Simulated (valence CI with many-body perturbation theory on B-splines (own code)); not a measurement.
A CI+MBPT run for Cn¹⁰⁷⁺

Computed by relativistic CI+MBPT: three valence electrons over a frozen Dirac-Fock core [He], radial functions for each j: 11 s, 11 p, 10 d, 8 f, 5 g, 2 h, with the one-electron correlation potential Σ1 (screened to all orders), the two-electron term Σ2, the three-electron term Σ3, Breit, model QED; selected single and double excitations, second order for the rest, scaled by the run's own slope (own B-spline code, finite nucleus).

Command, and the settings that its task file holds:

```sh
python run_cv.py task.json out
```

```
atom Cn  Z=112  mass_number=285  rms_radius_fm=6.0716
core [He]
valence 2s2 2p1
avg = 1
basis = M
breit = 1
cap = 32000
capref = 2000
cscale = 1
de = 0.0
dress = 0
eps = 2e-08
extrap = 1
h = 0.27
hh = 1
l2 = 3
lcore = 6
maxit = 60
n2 = 5
natural = 1
nlev = 150
nno = [5, 5, 5, 4, 2, 1]
nroot = 36
nsp = [6, 6, 5, 4, 3, 1]
pt2 = 1
qed = 1
rpa = 1
s1 = 1
s2 = 1
s3 = 1
screen = 1
tol = 2e-05
whole = 1
```

It took 100 s on 1 thread of Arm Neoverse V1, on a shared host.

Log. The first blocks belong to the next ion, which gives the ionisation energy. Fields: 2J, parity (1 odd), roots, reference size, generating configurations, candidates as configurations/state functions, variational space P, stored matrix elements, Davidson steps; e2 is the range of second-order energies in hartree. The first line gives the box (bohr), its intervals, the orbitals and the steps of their self-consistent field. Window is the range of levels sought, series limit the energy at which the first omitted orbital would enter, core excitation an estimate of the first excitation out of the core, left out the lowest levels not solved, and shifts from estimates the range by which levels moved from their first estimate, all in cm⁻¹.

```
rmax 1.4 intervals 53 orbitals 83 references ['2s2 2p', '2s 2p2', '2p3'] scf 2 t 0.4
2J=0 par=0 roots 2 ref 20 generators 2 cand 396/396 P 381/381 nnz 0 it 0
2J=0 par=0 roots 2 ref 20 generators 2 cand 35/35 P 390/390 nnz 0 it 0
   second order: generators 2 cand 26/26 e2 -0.00000 -0.00000
2J=0 par=1 roots 2 ref 17 generators 3 cand 344/344 P 316/316 nnz 0 it 0
2J=0 par=1 roots 2 ref 17 generators 3 cand 45/45 P 338/338 nnz 0 it 0
   second order: generators 3 cand 23/23 e2 -0.00000 -0.00000
2J=2 par=1 roots 2 ref 40 generators 2 cand 922/922 P 769/769 nnz 0 it 0
2J=2 par=1 roots 2 ref 40 generators 2 cand 193/193 P 841/841 nnz 0 it 0
   second order: generators 2 cand 121/121 e2 -0.00000 -0.00000
reference levels 1013, estimated 727, window 378950968 1/cm; series limit 402926732, core excitation 1252629910
2J=1 par=1 roots 30 ref 80 generators 25 cand 13284/19571 P 4776/7069 nnz 4.1e+06 it 5
2J=1 par=1 roots 30 ref 80 generators 25 cand 11956/17552 P 10438/15999 nnz 1.8e+07 it 6
   second order: generators 31 cand 6294/8622 e2 -0.00002 -0.00000
2J=1 par=0 roots 31 ref 82 generators 26 cand 13254/19515 P 4817/7169 nnz 4.3e+06 it 5
2J=1 par=0 roots 31 ref 82 generators 26 cand 11935/17467 P 10512/16259 nnz 1.8e+07 it 8
   second order: generators 32 cand 6763/9086 e2 -0.00001 -0.00000
2J=3 par=1 roots 36 ref 122 generators 28 cand 20652/44834 P 3695/7223 nnz 4.9e+06 it 4
2J=3 par=1 roots 36 ref 122 generators 28 cand 19642/42771 P 11824/26059 nnz 4.8e+07 it 5
   second order: generators 37 cand 12504/26629 e2 -0.00002 -0.00000
2J=3 par=0 roots 36 ref 120 generators 26 cand 21619/47494 P 3666/7223 nnz 5e+06 it 5
2J=3 par=0 roots 36 ref 120 generators 26 cand 20602/45431 P 12333/27579 nnz 5.3e+07 it 7
   second order: generators 34 cand 11935/25075 e2 -0.00002 -0.00000
2J=5 par=0 roots 31 ref 121 generators 25 cand 23925/66360 P 3543/7222 nnz 4.9e+06 it 4
2J=5 par=0 roots 31 ref 121 generators 25 cand 23000/64298 P 12357/31928 nnz 7.2e+07 it 5
   second order: generators 34 cand 14186/39592 e2 -0.00003 -0.00000
2J=5 par=1 roots 29 ref 116 generators 22 cand 22888/63073 P 3514/7218 nnz 4.8e+06 it 5
2J=5 par=1 roots 29 ref 116 generators 22 cand 21975/61011 P 11875/30530 nnz 6.6e+07 it 5
   second order: generators 29 cand 13614/37699 e2 -0.00003 -0.00000
2J=7 par=1 roots 20 ref 92 generators 17 cand 19801/61722 P 3477/7180 nnz 4.4e+06 it 4
...
2J=11 par=1 roots 4 ref 29 generators 4 cand 4505/14379 P 2685/7414 nnz 7.6e+06 it 4
   second order: generators 6 cand 4947/14693 e2 -0.00001 -0.00000
2J=11 par=0 roots 4 ref 26 generators 3 cand 6304/18918 P 2534/6370 nnz 5.1e+06 it 4
2J=11 par=0 roots 4 ref 26 generators 3 cand 5004/15072 P 3168/8467 nnz 9.4e+06 it 4
   second order: generators 5 cand 4370/12975 e2 -0.00002 -0.00000
2J=13 par=0 roots 2 ref 10 generators 2 cand 3920/11332 P 1951/4741 nnz 4e+06 it 4
2J=13 par=0 roots 2 ref 10 generators 2 cand 3183/9099 P 2273/5817 nnz 6.2e+06 it 4
   second order: generators 3 cand 2861/8023 e2 -0.00001 -0.00001
left out: unestimated 437713290, estimated 396271542, shifts from estimates -16 to 34
operators 0.2
```

The Davidson iterations converged.

The last digits are not significant, and no measured levels were compared; by estimate large intervals hold to a few tenths of a per cent, small ones and those within an open d or f shell to about a per cent. The start configuration was taken from a lighter ion of the sequence.

```
Valence energy                            : -5975.029 hartree
Ionisation energy                         : 53328 eV
Reference configurations for the orbitals : 2s2 2p, 2s 2p2, 2p3
Radial orbitals                           : 83
Box radius                                : 1.383 bohr
Largest variational space                 : 31928
Lowest levels                             : (2s^2 2p1/2) J=1/2 0, (2s 2p1/2^2) J=1/2 504, (2s^2 2p3/2) J=3/2 11445, (2s 2p1/2 2p3/2) J=3/2 [a] 11758, (2s 2p1/2 2p3/2) J=5/2 11792, (2s 2p1/2 2p3/2) J=3/2 [b] 11946, (2s 2p1/2 2p3/2) J=1/2 11952, (2p1/2^2 2p3/2) J=3/2 12452, (2s 2p3/2^2) J=5/2 23239, (2s 2p3/2^2) J=1/2 23446, (2s 2p3/2^2) J=3/2 23449, (2p1/2 2p3/2^2) J=3/2 23791, (2p1/2 2p3/2^2) J=5/2 23801, (2p1/2 2p3/2^2) J=1/2 23921 eV
```

Levels are named by their leading jj configuration (3d3/2^4 stands for four electrons in 3d with j = 3/2), which in mixed levels can hold well under half, so a name can repeat and another be missing. Letters in brackets count levels of one name in rising energy.
